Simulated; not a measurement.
Method: CAM-B3LYP-D3(BJ)/def2-SVP // B3LYP-D3(BJ)/def2-SVP. Isolated molecules, 0 K electronic values unless said otherwise. One relaxed conformer stands for a flexible species; it need not be the lowest.  In the def2 sets, heavy atoms carry core potentials.

Reference species: adamantane-like cage (HSn)3(methylSn)O6 (neutral, multiplicity 1).

```
Quantity     Value
--------  --------
LUMO      -0.71 eV
HOMO      -9.44 eV
```

Changed species: adamantane-like cage (HSn)3(cyclopentylSn)O6 (Y = cyclopentyl; the reference has Y = methyl).

Q: Give the shifts of the LUMO and HOMO.

A: the LUMO rises by 0.06 eV, to -0.65 eV; the HOMO goes up by 0.27 eV, to -9.17 eV.
